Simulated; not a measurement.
Reactions of GaH7Si2, SMILES `[SiH3][SiH2][GaH2]`.

Program: an electronic-structure code. Geometries: PBE0-D4/def2-TZVP. ΔE: electronic, gas phase. CCSD(T)/CBS is the MP2 limit (def2-TZVPP, def2-QZVPP) plus CCSD(T) − MP2 in def2-TZVPP, frozen cores. This one scheme is used for every species. Functionals use def2-TZVPP. For Ga, Ge, Se outer-core shells are correlated without core-valence functions, which leaves a few kJ/mol of doubt a bond. Scalar relativity is left out up to krypton. Each species was taken in one conformer, which may not be the lowest.

```tsv
reaction	PBE0-D4 (kJ/mol)	HF/CBS(def2) (kJ/mol)
`[SiH3][SiH2][GaH2]` + `CO[SiH](F)S` → `CO[SiH]([SiH3])S` + `F[SiH2][GaH2]`	44	42
`[SiH3][SiH2][GaH2]` + H₂S → `[SH][GaH2]` + disilane	-74	-94
`[SiH3][SiH2][GaH2]` + `[CH3][AlH][O][SiH3]` → `[CH3][AlH][O][SiH2][SiH3]` + `[SiH3][GaH2]`	15	19
`[SiH3][SiH2][GaH2]` + `N[SiH](O)F` → `O[SiH]([SiH3])[GaH2]` + `N[SiH2]F`	53	53
`[SiH3][SiH2][GaH2]` + `N/C(O)=[N]\[AlH2]` → `[AlH2][SiH2][SiH2][GaH2]` + `N=C(N)O`	84	113
`[SiH3][SiH2][GaH2]` + `CO[SiH](N)[SiH3]` → `C[SiH2][GaH2]` + `N[SiH]([SiH3])O[SiH3]`	-165	-203
`[SiH3][SiH2][GaH2]` + `[F][GeH2][SiH2][SiH3]` → `[SiH3][SiH2][GeH2][SiH2][SiH3]` + `[F][GaH2]`	-56	-39
`[SiH3][SiH2][GaH2]` + silanol → `[SiH3]O[SiH2][SiH3]` + `[GaH3]`	-54	-100
`[SiH3][SiH2][GaH2]` + `C[SeH]` → `C[Se][SiH3]` + `[SiH3][GaH2]`	-41	-57
`[SiH3][SiH2][GaH2]` + `C[SiH2]B[SiH3]` → `[SiH3]B[SiH2][SiH3]` + `C[SiH2][GaH2]`	0	8
```

Q: Give the CCSD(T)/CBS values in the same order. (An estimate is asked.)

A: The calculation gave: 43, -80, 17, 52, 94, -184, -58, -67, -49, 2 kJ/mol.

Largest T1 diagnostic: 0.015, for `[SiH3]B[SiH2][SiH3]`.

Wall-clock times of runs on species here (3 to 17 atoms): PBE0-D4/def2-TZVPP single point (29 runs), 0.25 to 14 s each on 2 to 4 threads, plus one NVIDIA H100 GPU for 3 of the runs; PBE0-D4/def2-TZVP vibrational analysis (21 runs), 2.9 s to 10 min each on 2 to 4 threads. They ran on various AMD EPYC, Arm Neoverse and Intel Xeon processors (where recorded). Some hosts and some GPUs were shared with other jobs. The program was a development build.
